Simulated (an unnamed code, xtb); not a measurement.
One start relaxed at several levels (xtb for GFN2-xTB, else the unnamed code in def2-TZVP; the unnamed code runs unrestricted): BF4, start shape: square planar.

```xyz
5

B      0.0000     0.0000     0.0000
F     -0.0732     1.0206    -0.9368
F     -1.3174     0.2390     0.3634
F      0.0732    -1.0206     0.9368
F      1.3174    -0.2390    -0.3634
```
Charge 0, spin multiplicity 2.

The start has about D4h symmetry, which a relaxation tends to keep; saddle points are then followed down their imaginary modes, and whether a run stops on one can hang on numerical noise. Bonds are judged by distance (1.2 times the sum of covalent radii, 1.32 for bridging hydrogen, 1.5 where pieces are held stiffly; atoms across a flat four-ring of two O, N, S or halogen bridges, and doubly bridged s-block atoms, are not joined).

The multiplicity alone is fixed; the levels may sit in different spatial states.

| level | first stationary point | lowering from it (kcal/mol) | final structure | point group | B–F bonds (Å) | lowest mode (cm⁻¹) | rough cost (core-s, shared machine) |
|---|---|---|---|---|---|---|---|
| GFN2-xTB | saddle of order 5, 264i, 236i, 176i, 176i cm⁻¹ | 54.2 | same bonds, tetrahedral | D2d | 1.381 | 236 | - |
| PBE-D3(BJ) | first-order saddle, 217i cm⁻¹ | 47.2 | same bonds, tetrahedral | D2d | 1.405 | 231 | 200 |

GFN2-xTB: This xTB method has no spin polarisation; the multiplicity only sets the occupations.
PBE-D3(BJ): At the end point <S²> = 0.75.
